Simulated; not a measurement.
`C=C([SiH3])CC` + `BNCC=C` → `C=CCN[SiH3]` + `BC(=C)CC`  (redistribution)

Program: an electronic-structure code. Geometries: PBE0-D4/def2-TZVP. ΔE: electronic, gas phase. CBS: MP2 limit from def2 TZ/QZ plus the TZ coupled-cluster correction, frozen cores. DFT in def2-TZVPP. One conformer a species, not always the lowest.

| level | ΔE (kJ/mol) |
| --- | --- |
| ωB97X-V | 86.6 |
| ωB97M-V | 88.6 |
| B2PLYP | 86.8 |
| HF/def2-TZVPP | 71.0 |
| SCS-MP2/def2-TZVPP | 84.3 |
| CCSD/def2-TZVPP | 86.0 |
| HF/def2-QZVPP | 70.2 |
| HF/CBS(def2) | 70.1 |

**Question.** What does CCSD(T)/CBS give? (An estimate is asked.)

**Answer.** Computed: +87.0 kJ/mol. The listed levels differ from it by -0.4, 1.6, -0.2, -16.0, -2.7, -1.0, -16.8, -16.9 kJ/mol.

Largest T1 diagnostic among the species: 0.012.

In def2-TZVPP, CCSD(T) changes the Hartree–Fock value by +17.5 kJ/mol (the triples alone add +2.5 kJ/mol) and MP2 changes it by +16.0 kJ/mol. From PBE to PBE0 (25 % exact exchange), in def2-TZVPP and without D4, ΔE moves by −4.2 kJ/mol.

CCSD(T)/CBS has its own doubt, a few kJ/mol and more with outer-core shells, so smaller differences from it don't rank the levels.

Wall times of runs on species here (13 to 15 atoms): PBE0-D4/def2-TZVPP single point (4 runs), 2.6 to 4.2 s each; CCSD(T)/def2-TZVPP single point (4 runs), 2.8 to 6 min each. They ran on 4 threads of Arm Neoverse V1 or Intel Xeon Platinum 8488C (where recorded). Some hosts were shared, so the times are rough. The program was a development build.
